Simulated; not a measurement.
`O[SiH](O)C[SiH](O)Cl` + `[NH2][GeH2][OH]` → `[OH][GeH2][NH][SiH](O)O` + `C[SiH](O)Cl`  (ligand exchange at the Si–C bond)

Gas-phase electronic energies from the program, PBE0-D4/def2-TZVP geometries. CBS: MP2 limit from def2 TZ/QZ plus the TZ coupled-cluster correction, frozen cores. Functionals use def2-TZVPP. B3LYP here is the variant with VWN-RPA as its local correlation; programs differ in this. For Ge outer-core shells are correlated without core-valence functions, which leaves a few kJ/mol of doubt a bond. Scalar relativity is left out up to krypton. Each species was taken in one conformer, which may not be the lowest.

```json
{"species": "`O[SiH](O)C[SiH](O)Cl`", "B3LYP energy (Eh)": "-1307.63037"}
{"species": "`[NH2][GeH2][OH]`", "B3LYP energy (Eh)": "-2210.12983"}
{"species": "`[OH][GeH2][NH][SiH](O)O`", "B3LYP energy (Eh)": "-2651.52221"}
{"species": "`C[SiH](O)Cl`", "B3LYP energy (Eh)": "-866.26420"}
```

Question: Work out ΔE.

Answer: ΔE = (-2651.52221) + (-866.26420) − (-1307.63037) − (-2210.12983) = -0.02621 Eh = -68.8 kJ/mol. CCSD(T)/CBS gives -64.5 kJ/mol.

Largest T1 diagnostic among the species: 0.012.

In def2-TZVPP, CCSD(T) changes the Hartree–Fock value by +12.7 kJ/mol (the triples alone add +1.9 kJ/mol) and MP2 changes it by +12.6 kJ/mol. The D4 term adds +5.4 kJ/mol with B3LYP and +3.1 kJ/mol with PBE0; it sums over pairs of atoms, weighted by their polarisabilities, and B3LYP, whose exchange is more repulsive, gets the larger term.

Wall-clock times of runs on species here (8 to 14 atoms): PBE0-D4/def2-TZVPP single point (4 runs), 2.5 to 12 s each on 2 threads, plus one NVIDIA H100 GPU for 2 of the runs; PBE0-D4/def2-TZVP vibrational analysis (2 runs), 89 s to 2.5 min each on 2 threads. They ran on AMD EPYC 7R13 or Arm Neoverse V1 (where recorded). Some hosts and some GPUs were shared, and the program was a development build.
